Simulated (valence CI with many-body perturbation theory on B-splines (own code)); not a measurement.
Energy levels of Rg LXXIII

Level of theory: relativistic CI+MBPT: three valence electrons over a frozen Dirac-Fock core [Kr], radial functions for each j: 7 s, 7 p, 8 d, 6 f, 4 g, 1 h, with the one-electron correlation potential Σ1, the two-electron term Σ2, the three-electron term Σ3, Breit, model QED; selected CI, second order for the rest, scaled by the run's own slope (own B-spline code, finite nucleus).

No measured spectrum was set against this ion. As an estimate, large intervals hold to a few tenths of a per cent, small ones and those within an open d or f shell to about a per cent. Excitations out of the core, of the other parity, are not computed and may begin above about 247 eV (a cautious bound); beyond it only levels of the ground parity were kept, without lifetimes. The start configuration was taken from a lighter ion of the sequence.

Levels 1 to 19 of 19, with energies above the lowest level, (4d3/2^3) J=3/2. "Leading %" is the weight of the configuration and term that name the level; weights of strongly mixed levels are sums over their largest components and can fall short. In the jj column 3d3/2^4 stands for four electrons in 3d with j = 3/2.

| No. | Configuration | Term | J | E (Ry) | Leading % | Second component | g | Leading jj |
| --- | --- | --- | --- | --- | --- | --- | --- | --- |
| 1 | 4d³ | ²D | 3/2 | 0.000 | 44 | 37 % 4d³ ⁴F | 0.765 | 4d3/2^3 (100 %) |
| 2 | 4d³ | ⁴F | 5/2 | 10.807 | 77 | 20 % 4d³ ²D | 1.059 | 4d3/2^2 4d5/2 (100 %) |
| 3 | 4d³ | ⁴P | 3/2 | 11.074 | 38 | 35 % 4d³ ⁴F | 1.142 | 4d3/2^2 4d5/2 (100 %) |
| 4 | 4d³ | ²H | 9/2 | 11.320 | 51 | 40 % 4d³ ²G | 1.015 | 4d3/2^2 4d5/2 (100 %) |
| 5 | 4d³ | ²G | 7/2 | 11.364 | 51 | 26 % 4d³ ²F | 1.024 | 4d3/2^2 4d5/2 (100 %) |
| 6 | 4d³ | ⁴P | 1/2 | 11.365 | 55 | 45 % 4d³ ²P | 1.753 | 4d3/2^2 4d5/2 (100 %) |
| 7 | 4d³ | ²D | 5/2 | 12.621 | 54 | 25 % 4d³ ²F | 1.186 | 4d3/2^2 4d5/2 (100 %) |
| 8 | 4d³ | ⁴F | 7/2 | 22.046 | 74 | 24 % 4d³ ²G | 1.142 | 4d3/2 4d5/2^2 (100 %) |
| 9 | 4d³ | ⁴F | 9/2 | 22.331 | 46 | 39 % 4d³ ²H | 1.122 | 4d3/2 4d5/2^2 (100 %) |
| 10 | 4d³ | ⁴P | 3/2 | 22.546 | 40 | 35 % 4d³ ²D | 1.082 | 4d3/2 4d5/2^2 (100 %) |
| 11 | 4d³ | ⁴P | 5/2 | 22.703 | 50 | 29 % 4d³ ²D | 1.341 | 4d3/2 4d5/2^2 (100 %) |
| 12 | 4d³ | ²P | 1/2 | 22.707 | 55 | 45 % 4d³ ⁴P | 1.560 | 4d3/2 4d5/2^2 (100 %) |
| 13 | 4d³ | ²H | 11/2 | 22.798 | 100 |  | 1.078 | 4d3/2 4d5/2^2 (100 %) |
| 14 | 4d³ | ²F | 7/2 | 23.221 | 72 | 26 % 4d³ ²G | 1.066 | 4d3/2 4d5/2^2 (100 %) |
| 15 | 4d³ | ²F | 5/2 | 23.270 | 47 | 40 % 4d³ ²D | 1.059 | 4d3/2 4d5/2^2 (100 %) |
| 16 | 4d³ | ²D | 3/2 | 24.300 | 86 | 10 % 4d³ ²P | 0.836 | 4d3/2 4d5/2^2 (100 %) |
| 17 | 4d³ | ²G | 9/2 | 33.585 | 45 | 45 % 4d³ ⁴F | 1.178 | 4d5/2^3 (100 %) |
| 18 | 4d³ | ²P | 3/2 | 34.242 | 47 | 34 % 4d³ ²D | 1.176 | 4d5/2^3 (100 %) |
| 19 | 4d³ | ²D | 5/2 | 34.732 | 56 | 20 % 4d³ ²F | 1.178 | 4d5/2^3 (100 %) |

The ionisation energy to 4d² ³F2 of the next ion comes out as 5542.6 eV. All 19 levels together are meant to be complete up to 18.187 Ry.

The calculation behind this took 26 s (wall time) on one thread of Intel Xeon at 2.3 GHz. The host was shared with other jobs, which can slow a run.
